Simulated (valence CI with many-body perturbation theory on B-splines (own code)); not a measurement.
Results of a calculation; reference values are marked as such.
# Basis-set convergence for Ts77+

Method: configuration interaction combined with many-body perturbation theory (CI+MBPT): four valence electrons over a frozen Dirac-Fock core [Kr], a basis of 7 s, 7 p, 8 d, 6 f, 4 g, 1 h functions for each j, with the one-electron correlation potential Σ1, the two-electron term Σ2, the three-electron term Σ3, Breit, model QED; selected CI, second order for the rest, scaled by the run's own slope (own B-spline code, finite nucleus).

No measured spectrum was set against this ion. As an estimate, large intervals hold to a few tenths of a per cent, small ones and those within an open d or f shell to about a per cent. The list stops below the first excitations out of the core. Only levels of the ground parity were solved; by the run's estimate the other parity begins above the list, which can be wrong where configurations are misplaced. The start configuration was taken from a lighter ion of the sequence.

The reference run has the lowest level (4d3/2^4) J=0 and an ionisation energy of 6341.37 eV. Its largest variational space holds 13698 state functions.

Levels are named by their leading jj configuration (3d3/2^4 stands for four electrons in 3d with j = 3/2), which in mixed levels can hold well under half, so a name can repeat and another be missing.

Changed runs:
A. basis 6 s, 6 p, 5 d, 5 f, 1 g
B. basis 5 s, 5 p, 4 d, 4 f

Excitation energies of the reference run in cm⁻¹, and shifts in cm⁻¹:

| Level | Reference | A | B |
| --- | --- | --- | --- |
| (4d3/2^3 4d5/2) J=1 | 1534130 | -274 | -583 |
| (4d3/2^3 4d5/2) J=4 | 1607820 | -17 | +251 |
| (4d3/2^3 4d5/2) J=2 | 1634290 | -68 | +531 |
| (4d3/2^3 4d5/2) J=3 | 1650340 | -51 | +571 |
| Ionisation energy (eV) | 6341.37 | -0.07 | -0.16 |

Time and hardware: 3 timed runs behind this took 30 to 40 s of wall time each, on one thread of Arm Neoverse V1. The hosts were shared with other jobs, which can slow a run.
